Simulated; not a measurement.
`[OH][Al]([Cl])[CH2][SiH3]` + H–F → `[OH][Al]([F])[Cl]` + `C[SiH3]` at 700 K and 1 bar (ligand exchange at the Al–C bond).

Isolated molecules relaxed with PBE0-D4/def2-TZVP; ΔE leaves out vibrations. CCSD(T)/CBS is the MP2 limit (def2-TZVPP, def2-QZVPP) plus CCSD(T) − MP2 in def2-TZVPP, frozen cores. This one scheme is used for every species. One conformer a species, not always the lowest.

```tsv
species	CCSD(T)/CBS energy (Eh)	H − E (kJ/mol)	S (J/(mol·K))
`[OH][Al]([Cl])[CH2][SiH3]`	-1107.85855	266.9	531.4
H–F	-100.39570	45.2	198.5
`[OH][Al]([F])[Cl]`	-877.57483	98.6	384.5
`C[SiH3]`	-330.73916	210.8	332.1
```

H − E and S are ideal-gas, rigid-rotor, harmonic terms from PBE0-D4/def2-TZVP, for one conformer and one mirror image of each species. 1 Eh = 2625.50 kJ/mol, R = 8.31446 J/(mol·K).

By hand: ΔE, ΔH, ΔS and ΔG.

ΔE = (-877.57483) + (-330.73916) − (-1107.85855) − (-100.39570) = -0.05974 Eh = -156.8 kJ/mol. Δ(H − E) = 98.6 + 210.8 − 266.9 − 45.2 = -2.7, so ΔH = -159.5 kJ/mol. ΔS = 384.5 + 332.1 − 531.4 − 198.5 = -13.3 J/(mol·K). ΔG = -159.5 − 700 × (-13.3)/1000 = -150.2 kJ/mol.

By hand: the equilibrium constant, and the temperature at which ΔG would vanish if ΔH and ΔS stayed fixed.

log₁₀ K = −ΔG/(RT ln 10) = 11.2. ΔG = 0 at ΔH/ΔS = 11992 K, far beyond where these terms or the molecules hold.

The number of gas molecules stays the same, so ΔS is small and ΔH decides. A doubt of 5 kJ/mol in ΔE shifts log₁₀ K by 0.4 here. Other conformers and mirror images would add mixing entropy, several J/(mol·K) or more a flexible species. Modes under 60 cm⁻¹, often nearly free rotors, make the harmonic entropy too high. These are equilibria of isolated gas molecules and say nothing of rates. Largest T1 diagnostic: 0.011 (customary marks: 0.02 for closed shells, 0.045 for open ones).

Wall-clock times of runs on species here (2 to 11 atoms): PBE0-D4/def2-TZVPP single point (4 runs), 0.15 to 3.2 s each on 2 to 4 threads; CCSD(T)/def2-TZVPP single point (4 runs), 0.25 s to 2.4 min each on 2 to 4 threads, plus one NVIDIA H100 GPU for one of the runs; PBE0-D4/def2-TZVP relaxation (4 runs), 0.76 to 57 s each on 2 to 4 threads; PBE0-D4/def2-TZVP vibrational analysis (4 runs), 1.2 s to 2.4 min each on 2 to 4 threads. They ran on AMD EPYC 7R13 or Arm Neoverse V2 (where recorded). Some hosts and some GPUs were shared, so the times are rough. The program was a development build.
